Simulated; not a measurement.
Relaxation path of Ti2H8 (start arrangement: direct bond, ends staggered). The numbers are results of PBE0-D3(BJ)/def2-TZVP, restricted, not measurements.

```xyz
10

Ti     0.0000     0.0000    -1.6000
Ti     0.0000     0.0000     1.6000
H      1.8449     0.0000    -2.0943
H      0.0000     1.8449    -2.0943
H     -1.8449     0.0000    -2.0943
H      0.0000    -1.8449    -2.0943
H      1.3046     1.3046     2.0943
H     -1.3046     1.3046     2.0943
H     -1.3046    -1.3046     2.0943
H      1.3046    -1.3046     2.0943
```
Charge 0, spin multiplicity 1.

Energy above the end point at the optimiser's evaluations (trial steps that it rejected included):

```
evaluation | kcal/mol
        1 | ############################## 173.97
        3 | #################### 117.81
        5 | ################# 100.44
        7 | ################ 93.21
        9 | ############### 89.16
       11 | ############### 86.91
       13 | ############### 85.30
       15 | ############## 83.71
       17 | ############## 81.93
       19 | ############## 80.48
       21 | ############## 80.13
       23 | ############## 79.52
       25 | ############## 78.37
       27 | ############# 76.05
       29 | ############ 70.66
       32 | ######## 45.36
       34 | #### 24.15
       36 | ### 15.08
       38 | # 7.78
       40 | # 4.45
       42 |  2.01
       44 |  0.69
       46 |  0.07
       48 |  0.06
       50 |  0.05
       52 |  0.06
       54 |  0.01
       56 |  0.00
       58 |  0.00
       60 |  0.00
```

Distances along the way (Å):

```
evaluation  Ti1–H7  Ti2–H6
----------  ------  ------
1             4.13    4.13
12            6.58    6.58
24            5.31    5.29
36            1.85    1.84
48            1.84    1.84
60            1.84    1.84
```

Outcome: the atoms rearrange to a network that is three-dimensional, 11 bonds (2 H with 2 neighbours, 2 Ti with 6 neighbours); first-order saddle, 45i cm⁻¹ (Ci). Following the imaginary mode down leads 0.10 kcal/mol lower, to a minimum (three-dimensional, 11 bonds (2 H with 2 neighbours, 2 Ti with 6 neighbours); C2h). Another start of this set ends 12.2 kcal/mol lower than that end (three-dimensional, 12 bonds (3 H with 2 neighbours, 1 Ti with 6 neighbours, 1 Ti with 7 neighbours); Cs).
